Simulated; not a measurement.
Question: Species: the darmstadtium ion Ds6+. Configuration: [Rn] 5f14 6d(3/2: 3, 5/2: 1) (not the ground configuration). Method: Dirac Kohn-Sham, BLYP, spin-unpolarised, spherical densities, finite nucleus; Fermi nuclear charge, rms radius 6.05 fm (estimated from 0.836 A^(1/3) + 0.57 fm); computed with a radial shooting solver on a logarithmic mesh with Libxc functionals. Some entries of the table are withheld. Estimate them.

orbital,occ.,eigenvalue (hartree),<1/r> (bohr^-1)
1s1/2,2,(1),177.5
2s1/2,2,(2),47.26
2p1/2,2,-1315.759,47.81
2p3/2,4,-956.1144,28.14
3s1/2,2,-361.8249,16.64
3p1/2,2,-344.5651,16.67
3p3/2,4,-258.0014,11.44
3d3/2,4,-230.7449,11.34
3d5/2,6,-215.6056,10.53
4s1/2,2,-103.9943,7.087
4p1/2,2,(3),7.013
4p3/2,4,(4),5.230
4d3/2,4,-57.92992,5.062
4d5/2,6,-53.89966,4.773
4f5/2,6,-36.58506,4.557
4f7/2,8,-35.40876,4.449
5s1/2,2,-28.33206,3.267
5p1/2,2,(5),3.165
5p3/2,4,(6),2.473
5d3/2,4,-12.26696,(7)
5d5/2,6,-11.27962,(8)
6s1/2,2,-7.08596,1.438
6p1/2,2,-5.77640,1.329
5f5/2,6,-4.92808,1.759
5f7/2,8,-4.72930,1.713
6p3/2,4,-4.36811,1.047
6d3/2,3,-2.81094,(9)
6d5/2,1,-2.67382,(10)

Answer: 
(1) 1s1/2 eigenvalue (hartree): -6698.718
(2) 2s1/2 eigenvalue (hartree): -1350.892
(3) 4p1/2 eigenvalue (hartree): -95.57331
(4) 4p3/2 eigenvalue (hartree): -71.10488
(5) 5p1/2 eigenvalue (hartree): -24.60667
(6) 5p3/2 eigenvalue (hartree): -17.70980
(7) 5d3/2 <1/r> (bohr^-1): 2.266
(8) 5d5/2 <1/r> (bohr^-1): 2.147
(9) 6d3/2 <1/r> (bohr^-1): 0.8399
(10) 6d5/2 <1/r> (bohr^-1): 0.7978

The run behind this took 0.59 s on one thread (processor not recorded).
